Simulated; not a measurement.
Reactions of C2H6O2Si (`CC(=O)O[SiH3]`).

Calculated with an electronic-structure code (gas phase, PBE0-D4/def2-TZVP geometries, no zero-point term in ΔE). CCSD(T)/CBS is the MP2 limit (def2-TZVPP, def2-QZVPP) plus CCSD(T) − MP2 in def2-TZVPP, frozen cores. This one scheme is used for every species. Functionals use def2-TZVPP. B3LYP here is the variant with VWN-RPA as its local correlation; programs differ in this. def2 core potentials past Kr. For Mg, Se, Sn outer-core shells are correlated without core-valence functions, which leaves a few kJ/mol of doubt a bond. Scalar relativity is left out up to krypton. Each species was taken in one conformer, which may not be the lowest. Close contacts that the SMILES don't draw, and that count in the energies: H···Al 1.98 Å in `[CH3][AlH][SiH2]S[SiH3]`.

```tsv
reaction	PBE0-D4 (kcal/mol)	ωB97X-V (kcal/mol)	B3LYP-D4 (kcal/mol)	r2SCAN-D4 (kcal/mol)	CCSD(T)/CBS(def2) (kcal/mol)
`CC(=O)O[SiH3]` + `O[Si](F)(Cl)O[SiH3]` → `F[Si](Cl)(O[SiH3])O[SiH3]` + acetic acid	-6.7	-6.4	-7.3	-6.4	-6.3
`CC(=O)O[SiH3]` + `C=C1N[SiH2]1` → `C=C1[SiH2]N1C` + `O=CO[SiH3]`	11.1	11.3	10.2	11.9	11.5
`CC(=O)O[SiH3]` + NH₃ → `CC(N)=O` + silanol	-1.4	-0.4	-1.0	-0.9	0.0
`CC(=O)O[SiH3]` + `OB[SiH3]` → `[SiH3]BO[SiH3]` + acetic acid	-0.4	-0.2	-0.7	-0.2	-0.1
`CC(=O)O[SiH3]` + H–F → `CC(=O)F` + silanol	4.3	3.4	3.7	3.0	5.6
`CC(=O)O[SiH3]` + `NCS` → `NC([SiH3])S` + acetic acid	17.9	20.0	20.2	19.5	20.3
`CC(=O)O[SiH3]` + `C[O][SnH]([OH])[OH]` → `CO[SiH2]OC(C)=O` + `[OH][SnH2][OH]`	-19.1	-18.8	-19.0	-18.9	-17.6
`CC(=O)O[SiH3]` + H₂Se → `O=C([SeH])O[SiH3]` + CH₄	0.8	2.2	-0.2	-0.4	1.7
`CC(=O)O[SiH3]` + `[CH3][AlH][SiH2]S` → `[CH3][AlH][SiH2]S[SiH3]` + acetic acid	-4.2	0.4	0.8	-2.3	-0.1
`CC(=O)O[SiH3]` + `[OH][Mg][Cl]` → `[SiH3][O][Mg][Cl]` + acetic acid	-9.7	-9.3	-9.3	-9.7	-9.7
```

Largest T1 diagnostic: 0.016, for `O=CO[SiH3]`.

Wall times of runs on species here (2 to 15 atoms): PBE0-D4/def2-TZVPP single point (26 runs), 0.15 to 11 s each on 2 to 4 threads, plus one NVIDIA H100 GPU for 3 of the runs; PBE0-D4/def2-TZVP vibrational analysis (20 runs), 1.2 s to 3.8 min each on 2 to 4 threads. They ran on various AMD EPYC, Arm Neoverse and Intel Xeon processors (where recorded). Some hosts and some GPUs were shared, and the program was a development build.
